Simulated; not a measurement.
Program: an electronic-structure code. Geometries: PBE0-D4/def2-TZVP. ΔE: electronic, gas phase. CCSD(T)/CBS adds triple-zeta CCSD(T) − MP2 to the extrapolated MP2 energy (def2 sets, frozen cores). This one scheme is used for every species. DFT in def2-TZVPP. B3LYP here is the variant with VWN-RPA as its local correlation; programs differ in this. Each species was taken in one conformer, which may not be the lowest.

Reaction (formal exchange of groups at the Al–C bond): `[CH3][AlH][SiH2]C` + CH₃OH → `C[SiH2][AlH][CH2]O` + CH₄

```tsv
level	ΔE (kJ/mol)	difference from CCSD(T)/CBS
PBE-D4	6.7	-2.8
r2SCAN-D4	9.1	-0.4
PBE0-D4	9.2	-0.3
B3LYP-D4	6.2	-3.3
ωB97X-V	8.2	-1.3
ωB97M-V	7.8	-1.7
B2PLYP	9.5	0.0
PBE	8.8	-0.7
r2SCAN	9.8	0.3
PBE0	11.2	1.7
B3LYP	9.5	0.0
HF/def2-TZVPP	14.8	5.3
MP2/def2-TZVPP	10.3	0.8
SCS-MP2/def2-TZVPP	10.7	1.2
CCSD/def2-TZVPP	10.9	1.4
CCSD(T)/def2-TZVPP	10.0	0.5
HF/def2-QZVPP	15.3	5.8
MP2/def2-QZVPP	10.2	0.7
SCS-MP2/def2-QZVPP	10.6	1.1
HF/CBS(def2)	15.3	5.8
MP2/CBS(def2)	9.9	0.4
CCSD/CBS(def2)	10.4	0.9
CCSD(T)/CBS	9.5	0
```

Largest T1 diagnostic among the species: 0.011.

The D4 term adds −3.3 kJ/mol with B3LYP and −2.0 kJ/mol with PBE0; it sums over pairs of atoms, weighted by their polarisabilities, and B3LYP, whose exchange is more repulsive, gets the larger term. In def2-TZVPP, CCSD(T) changes the Hartree–Fock value by −4.8 kJ/mol (the triples alone add −0.9 kJ/mol) and MP2 changes it by −4.5 kJ/mol.

CCSD(T)/CBS has its own doubt, a few kJ/mol and more with outer-core shells, so smaller differences from it don't rank the levels.

Wall-clock times of runs on species here (5 to 14 atoms): PBE-D4/def2-TZVPP single point (4 runs), 0.3 to 3.4 s each; B97M-V/def2-TZVPP single point (3 runs), 1 to 9.5 s each; PBE0-D4/def2-TZVP relaxation (4 runs), 0.85 s to 2.2 min each; CCSD(T)/def2-TZVPP single point (4 runs), 0.55 s to 15 min each. They ran on 2 to 4 threads of Arm Neoverse V1 (where recorded). Some hosts were shared with other jobs. The program was a development build.
